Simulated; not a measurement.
Gas-phase electronic energies from the program, PBE0-D4/def2-TZVP geometries. CCSD(T)/CBS is the MP2 limit (def2-TZVPP, def2-QZVPP) plus CCSD(T) − MP2 in def2-TZVPP, frozen cores. This one scheme is used for every species. DFT in def2-TZVPP. B3LYP here is the variant with VWN-RPA as its local correlation; programs differ in this. One conformer a species, not always the lowest.

Consider the ligand exchange at the Si–C bond: `C[SiH2]CF` + `S[SiH](Cl)Cl` → `C[SiH2]S[SiH](Cl)Cl` + `CF`.

CCSD(T)/CBS gives -22.3 kcal/mol.

Q: Another level gave -22.6 kcal/mol. Which?
A. B2PLYP/def2-TZVPP
B. PBE0-D4/def2-TZVPP
C. B3LYP/def2-TZVPP
D. CCSD(T)/def2-TZVPP

A: B. PBE0-D4 -22.6, CCSD(T)/def2-TZVPP -21.6, B2PLYP -20.4, B3LYP -18.4 kcal/mol.

Largest T1 diagnostic among the species: 0.011.

The D4 term adds −3.8 kcal/mol with B3LYP and −2.2 kcal/mol with PBE0; it sums over pairs of atoms, weighted by their polarisabilities, and B3LYP, whose exchange is more repulsive, gets the larger term. In def2-TZVPP, CCSD(T) changes the Hartree–Fock value by −1.8 kcal/mol (the triples alone add −0.7 kcal/mol) and MP2 changes it by −4.1 kcal/mol.

CCSD(T)/CBS has its own doubt, a few kJ/mol and more with outer-core shells, so smaller differences from it don't rank the levels.

Wall-clock times of runs on species here (5 to 12 atoms): PBE0-D4/def2-TZVPP single point (4 runs), 0.55 to 3.8 s each on 2 threads, plus one NVIDIA H100 GPU for one of the runs; PBE0-D4/def2-TZVP vibrational analysis (3 runs), 7.5 s to 3.1 min each on 2 threads. They ran on AMD EPYC 7R13 or Arm Neoverse V1 (where recorded). Some hosts and some GPUs were shared, and the program was a development build.
